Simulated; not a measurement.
Family: mixed sandwiches, spin qubits among them. Gas-phase values, no solvent. Each species was relaxed from one start; no search for lower structures was made at this level. Multiplicities of some members were assumed. In the def2 sets, heavy atoms carry core potentials.

Level of theory: the program with r2SCAN-D4/def2-TZVP // r2SCAN-D4/def2-SVP. All candidates: neutral, multiplicity 1.

```
Property         Result
-------------  --------
HOMO–LUMO gap   1.93 eV
LUMO           -2.56 eV
HOMO           -4.49 eV
```

Say which member has these values.
(A) CpTi(C7H7) (troticene)
(B) CpSc(cot)
(C) CpY(cot)
(D) CpCo(C4H4)

A, CpTi(C7H7) (troticene). The others give CpCo(C4H4): 3.50 eV, -1.27 eV, -4.77 eV; CpY(cot): 3.90 eV, -1.13 eV, -5.02 eV; CpSc(cot): 3.51 eV, -1.58 eV, -5.08 eV
